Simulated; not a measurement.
Species: Fr. Configuration: [Rn] 7s1. All-electron calculation, scalar-relativistic Kohn-Sham, LB94 model potential, spin-polarised, spherical densities, finite nucleus; open shells are filled with parallel spins first (spin-orbit coupling, left out, can overturn this in heavy ions); Fermi nuclear charge, rms radius 5.6951 fm. Program: a radial shooting solver on a logarithmic mesh with Libxc functionals.

Radial electron density D(r) = 4 pi r^2 rho(r):

r (bohr)  D(r) (e/bohr)  spin D(r)
0.002932          62.26    0.00102
0.004037          83.98    0.00130
0.005604          105.9    0.00147
0.00778           120.9    0.00139
0.01071           122.9    0.00104
0.01487           113.8   0.000781
0.02048           110.1    0.00150
0.02843           130.9    0.00363
0.03916           162.6    0.00479
0.05436           161.3    0.00186
0.07546           134.0   0.000890
0.1039            147.4    0.00867
0.1442            153.2    0.00566
0.1986            102.5    0.00216
0.2758            104.2     0.0198
0.3798            99.26    0.00190
0.5272            48.38     0.0273
0.7318            32.42     0.0267
1.008             21.32     0.0147
1.399             9.944     0.0998
1.927             5.748     0.0537
2.675             2.576     0.0668
3.683            0.7892      0.225
5.113            0.2631      0.215
7.098           0.07978     0.0786
9.775           0.01051     0.0105
13.57         0.0003333   0.000333

D(r) has 4 maxima, at r = 0.00958, 0.0456, 0.127, 0.321 bohr, and minima at 0.0189, 0.0811, 0.228 bohr, inside which lie 1.87, 10.93, 30.09 electrons.

Run time: the calculation behind this took 15 s of wall time on one thread (processor not recorded).
